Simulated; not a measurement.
**Redistribution: C2H7FSi + Si(CH3)(SiH3)F2 → C2H10Si2 + Si(CH3)F3**

Species: C2H7FSi `CC[SiH2]F`, singlet; Si(CH3)(SiH3)F2, singlet; C2H10Si2 `CC[SiH2][SiH3]`, singlet; Si(CH3)F3 (methyltrifluorosilane), singlet. The partners trade F for SiH3; both sit on Si, so the bond types are kept.

Shapes, held fixed at every level: PBE0-D4/def2-TZVP. Flexible molecules stand in one conformer, not always the lowest. Programs: an electronic-structure code. The zero-point and thermal change to 298 K, harmonic and unscaled (PBE0-D4/def2-TZVP), is -0.1 kJ/mol.

Task: Estimate ΔH(298 K) of this reaction.

Result: The highest level, CCSD(T)/CBS estimate, gives ΔH(298 K) = -38.8 kJ/mol; the levels span -41.7 to -35.6. The column of differences is taken from that level and isn't an error. No measured value is set beside it here. The CBS estimate extrapolates MP2 from def2-TZVPP and def2-QZVPP and adds CCSD(T) − MP2 in the triple-zeta set, cores frozen.

```csv
level,kind,ΔH(298 K) (kJ/mol),less CCSD(T)/CBS estimate
r2SCAN-D4/def2-TZVPP,meta-GGA,-40.0,-1.2
BHLYP-D4/def2-TZVPP,global hybrid,-35.6,+3.2
PBE0-D4/def2-TZVPP,global hybrid,-39.1,-0.3
MP2/def2-SVP,perturbation theory,-40.9,-2.1
MP2/def2-TZVPP,perturbation theory,-41.0,-2.2
CCSD(T)/def2-SVP,coupled cluster or CI,-40.0,-1.2
CCSD(T)/def2-TZVPP,coupled cluster or CI,-41.7,-2.9
CCSD(T)/CBS estimate,coupled cluster or CI,-38.8,0.0
```

Run times: 24 of the runs behind this (inputs of 8 to 14 atoms) took 1.9 s to 3.1 min of wall time each (median 4.5 s), on 2 to 4 threads of AMD EPYC 7R13 or Arm Neoverse V1 (where recorded), plus one NVIDIA H100 GPU for 2 of the runs. Some hosts and some GPUs were shared, and the program was a development build.
